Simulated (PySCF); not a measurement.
Orbital gap (eV) of eight halogen compounds: PBE beside r2SCAN, computed with PySCF for isolated molecules in the bases named; differences from unrounded values. The eight are the first of their class met in an unordered collection, after screening for sound electronic states; none was chosen by its value. Each molecule has one DFT geometry for both levels.

```tsv
molecule	basis	r2SCAN	PBE	difference
3-fluoro-4-methyl-2H-oxete (C4H5FO), SMILES CC1=C(F)CO1	def2-TZVP	5.18	…	…
(Z)-1-chloropent-1-ene (C5H9Cl), SMILES CCC/C=C\Cl	def2-TZVP	5.33	4.93	-0.41
C₄H₂ClF, SMILES C#C/C(Cl)=C\F	def2-TZVP	4.25	3.91	-0.34
2-bromopropane (C3H7Br), SMILES CC(C)Br	def2-TZVP	5.97	…	…
C4H2BrF, SMILES C(/C#C)(=C/Br)F	def2-TZVP	4.02	3.69	-0.32
1-bromo-1-fluoropropa-1,2-diene (C3H2BrF), SMILES C=C=C(F)Br	def2-TZVP	4.18	3.78	-0.39
(E)-2-bromo-1-fluoroprop-1-ene (C3H4BrF), SMILES C/C(Br)=C\F	def2-TZVP	5.31	…	…
C5H5F, SMILES C#C[C@H](F)C=C	def2-TZVP	5.96	5.52	-0.44
```

### Question
What belongs in the gaps? (An estimate is asked for; the answer gives what the named calculation found.)

### Answer

- (E)-2-bromo-1-fluoroprop-1-ene (C3H4BrF), SMILES C/C(Br)=C\F, PBE: 4.82
- (E)-2-bromo-1-fluoroprop-1-ene (C3H4BrF), SMILES C/C(Br)=C\F, difference: -0.48
- 3-fluoro-4-methyl-2H-oxete (C4H5FO), SMILES CC1=C(F)CO1, PBE: 4.73
- 3-fluoro-4-methyl-2H-oxete (C4H5FO), SMILES CC1=C(F)CO1, difference: -0.45
- 2-bromopropane (C3H7Br), SMILES CC(C)Br, PBE: 5.41
- 2-bromopropane (C3H7Br), SMILES CC(C)Br, difference: -0.55

PBE lies below r2SCAN in 8 and above it in 0 of the eight; the mean signed difference is -0.42 and the largest -0.55 eV.
